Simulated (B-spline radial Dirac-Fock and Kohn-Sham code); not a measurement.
Elastic scattering of 85.5 keV electrons by the free dubnium atom

These are calculated numbers from a radial atomic solver; the model is relativistic (Dirac) partial waves in the static field of the Dirac-Fock atom with Furness-McCarthy exchange, without polarisation or absorption potentials.

| θ (°) | dσ/dΩ (Å²/sr) | Sherman function |
| --- | --- | --- |
| 5 | 1.18 | 0.000 |
| 10 | 0.132 | 0.000 |
| 15 | 0.0358 | -0.003 |
| 20 | 0.0139 | -0.005 |
| 25 | 0.00636 | -0.001 |
| 30 | 0.00331 | 0.014 |
| 35 | 0.00190 | 0.040 |
| 40 | 0.00118 | 0.074 |
| 45 | 0.000780 | 0.111 |
| 50 | 0.000550 | 0.140 |
| 55 | 0.000409 | 0.151 |
| 60 | 0.000320 | 0.139 |
| 65 | 0.000261 | 0.101 |
| 70 | 0.000220 | 0.040 |
| 75 | 0.000191 | -0.037 |
| 80 | 0.000169 | -0.126 |
| 85 | 0.000152 | -0.219 |
| 90 | 0.000140 | -0.310 |
| 95 | 0.000130 | -0.395 |
| 100 | 0.000122 | -0.470 |
| 105 | 0.000115 | -0.532 |
| 110 | 0.000110 | -0.578 |
| 115 | 0.000106 | -0.609 |
| 120 | 0.000102 | -0.624 |
| 125 | 9.97e-05 | -0.624 |
| 130 | 9.76e-05 | -0.609 |
| 135 | 9.60e-05 | -0.581 |
| 140 | 9.47e-05 | -0.542 |
| 145 | 9.37e-05 | -0.494 |
| 150 | 9.29e-05 | -0.437 |
| 155 | 9.24e-05 | -0.373 |
| 160 | 9.20e-05 | -0.305 |
| 165 | 9.17e-05 | -0.232 |
| 170 | 9.15e-05 | -0.156 |
| 175 | 9.14e-05 | -0.079 |

The total elastic cross section is 0.336 Å², the first transport cross section 0.00298 Å² and the second, weighted with (3/2) sin²θ, 0.00589 Å². The mean deflection is ⟨1 − cos θ⟩ = 0.00887, and 0.20 % of the collisions scatter beyond 90°.
